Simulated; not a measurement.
All-electron atom: the gadolinium ion Gd3+ in [Xe] 4f7. All-electron calculation, non-relativistic Kohn-Sham, exchange-only B88, spin-polarised, spherical densities, point nucleus; open shells are filled with parallel spins first (spin-orbit coupling, left out, can overturn this in heavy ions); relativity is left out, which matters for an element this heavy. Program: a radial shooting solver on a logarithmic mesh with Libxc functionals.

Local quantities along the radius. ELF = 1/(1 + alpha^2) is the electron localisation function; alpha = (tau - tau_W)/tau_unif compares the Pauli kinetic energy density with that of the uniform gas (summed over spins); s = |grad rho|/(2 (3 pi^2)^(1/3) rho^(4/3)) is the reduced gradient.

r (bohr)	ELF	alpha	s
0.001377	0.999	0.02324	0.3839
0.001821	0.999	0.02508	0.3912
0.002391	0.999	0.02767	0.4006
0.003163	0.999	0.03163	0.4137
0.004185	0.999	0.03776	0.4314
0.005538	0.998	0.04776	0.4556
0.007327	0.996	0.06518	0.4888
0.009695	0.990	0.09814	0.5340
0.01283	0.973	0.1669	0.5933
0.01684	0.908	0.3176	0.6595
0.02228	0.689	0.6715	0.7012
0.02948	0.389	1.254	0.6173
0.039	0.343	1.385	0.3865
0.0516	0.561	0.8845	0.2730
0.06828	0.725	0.6152	0.3457
0.09034	0.625	0.7741	0.4609
0.1186	0.374	1.292	0.4108
0.1569	0.476	1.050	0.2305
0.2076	0.723	0.6189	0.3313
0.2747	0.578	0.8545	0.5725
0.3634	0.229	1.836	0.3792
0.4809	0.615	0.7906	0.1840
0.6363	0.724	0.6172	0.4334
0.8351	0.442	1.123	0.6605
1.105	0.327	1.434	0.5384
1.462	0.646	0.7410	0.5972
1.935	0.690	0.6699	1.094
2.56	0.366	1.316	2.334
3.387	0.038	4.998	6.199
4.481	0.001	39.48	22.62

On this mesh the ELF has minima near r = 0.034, 0.14, 0.36, 0.96 bohr, which separate the shells, and maxima near 0.068 (0.73), 0.21 (0.72), 0.55 (0.73), 1.7 (0.72).

Run time: the run behind this took 0.37 s on one thread of Arm Neoverse N1. The host was shared with other jobs.
